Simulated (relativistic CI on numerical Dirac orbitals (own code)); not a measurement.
**Fm II: what numerical and physical settings do to a radial Dirac CI calculation**

Reference input:

```
atom Fm  Z=100  charge=1  electrons=99
nucleus A=257  rms_radius_fm=5.8852
hamiltonian dirac-coulomb  breit=on  qed=on  c_scale=1
orbitals kli  potential=per-configuration
slater_scale 1
correlation none
mixing on
grid step=0.0125 r_max=161.8
scf mixing=0.4 start=green max_iterations=150 tolerance=2e-08 node_fill=0.05
configurations
  [Rn] 5f12 7s
  [Rn] 5f13
  [Rn] 5f12 7p
end
```

Computed lowest total energy -34775.59391 Ha, first excitation 1103.3 cm⁻¹, 40 SCF steps. Runs with settings changed; * marks those that are bad on purpose (the QED terms keep the true α when c is scaled):

```
                                Changed        Outcome     Lowest level   ΔE (Ha)  First excitation (cm⁻¹)  SCF steps                                                                                                                Message
                         SCF mixing 0.7      converged  5f12.7s 4H_13/2  5.09e-09                   1103.3         48                                                                                                                       
         node fill of the KLI weights 0      converged  5f12.7s 4H_13/2    0.0225                   1101.5         39                                                                                                                       
     QED terms off, SCF tolerance 1e-06      converged  5f12.7s 4H_13/2     -36.7                   1103.3         36                                                                                                                       
nuclear radius 7.6507 fm, QED terms off      converged  5f12.7s 4H_13/2     -19.2                   1100.0         40                                                                                                                       
                 speed of light × 0.4 *  not converged                                                              1  SCF of 1s2 2s2 2p6 3s2 3p6 3d10 4s2 4p6 4d10 4f14 5s2 5p6 5d10 5f12 6s2 6p6 7s stopped: an orbital could not be found
                      Slater scale -1 *      converged   5f12.7s 2S_1/2    -0.134                  26473.3         40
```

With so few configurations and no correlation, terms lie too far apart (by 10 to 50 % near neutrality), their order can be wrong, and levels of other configurations are missing.
